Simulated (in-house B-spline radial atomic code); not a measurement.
Inner levels of seaborgium as electrons are removed. A shift is the extra binding of the orbital against the neutral atom ([Rn] 5f14 6d4 7s2). Computed with a B-spline radial code for spherical atoms: non-relativistic Hartree-Fock, average of the configuration, point nuclei.

For ions that NIST doesn't list, the configuration is carried over from the isoelectronic series.

This level leaves out relativity, spin-orbit splitting included, which matters for heavy ions.

```json
{"ion": "Sg96+", "configuration": "[He] 2s2 2p6", "shift of 1s (eV)": "10434.9", "radius of 1s (bohr)": "0.014241", "Σ<r²> (bohr²)": "0.025978", "change of density at nucleus (bohr⁻³)": "-24689.3"}
{"ion": "Sg97+", "configuration": "[He] 2s2 2p5", "shift of 1s (eV)": "11074.5", "radius of 1s (bohr)": "0.014235", "Σ<r²> (bohr²)": "0.022898", "change of density at nucleus (bohr⁻³)": "-23786.3"}
{"ion": "Sg98+", "configuration": "[He] 2s2 2p4", "shift of 1s (eV)": "11718.2", "radius of 1s (bohr)": "0.014229", "Σ<r²> (bohr²)": "0.019869", "change of density at nucleus (bohr⁻³)": "-22875.8"}
{"ion": "Sg99+", "configuration": "[He] 2s2 2p3", "shift of 1s (eV)": "?", "radius of 1s (bohr)": "?", "Σ<r²> (bohr²)": "?", "change of density at nucleus (bohr⁻³)": "?"}
{"ion": "Sg100+", "configuration": "[He] 2s2 2p2", "shift of 1s (eV)": "13017.9", "radius of 1s (bohr)": "0.014217", "Σ<r²> (bohr²)": "0.013957", "change of density at nucleus (bohr⁻³)": "-21031.8"}
{"ion": "Sg101+", "configuration": "[He] 2s2 2p1", "shift of 1s (eV)": "13673.8", "radius of 1s (bohr)": "0.014211", "Σ<r²> (bohr²)": "0.011072", "change of density at nucleus (bohr⁻³)": "-20098.3"}
{"ion": "Sg102+", "configuration": "[He] 2s2", "shift of 1s (eV)": "14333.8", "radius of 1s (bohr)": "0.014205", "Σ<r²> (bohr²)": "0.0082333", "change of density at nucleus (bohr⁻³)": "-19157.2"}
{"ion": "Sg103+", "configuration": "[He] 2s1", "shift of 1s (eV)": "?", "radius of 1s (bohr)": "?", "Σ<r²> (bohr²)": "?", "change of density at nucleus (bohr⁻³)": "?"}
{"ion": "Sg104+", "configuration": "1s2", "shift of 1s (eV)": "?", "radius of 1s (bohr)": "?", "Σ<r²> (bohr²)": "?", "change of density at nucleus (bohr⁻³)": "?"}
{"ion": "Sg105+", "configuration": "1s1", "shift of 1s (eV)": "17263.6", "radius of 1s (bohr)": "0.014151", "Σ<r²> (bohr²)": "0.000267", "change of density at nucleus (bohr⁻³)": "-484498"}
```

Q: Fill in the row of Sg99+.

A: shift of 1s (eV): 12366; radius of 1s (bohr): 0.014223; Σ<r²> (bohr²): 0.016889; change of density at nucleus (bohr⁻³): -21957.6.

Q: Fill in the row of Sg103+.

A: shift of 1s (eV): 14898.3; radius of 1s (bohr): 0.014204; Σ<r²> (bohr²): 0.0043651; change of density at nucleus (bohr⁻³): -64385.7.

Q: Fill in the row of Sg104+.

A: shift of 1s (eV): 15465.3; radius of 1s (bohr): 0.014201; Σ<r²> (bohr²): 0.00053804; change of density at nucleus (bohr⁻³): -110150.

Time and hardware: 11 timed runs behind this took 0.02 to 0.14 s of wall time each (median 0.03 s), on one thread (processor not recorded).
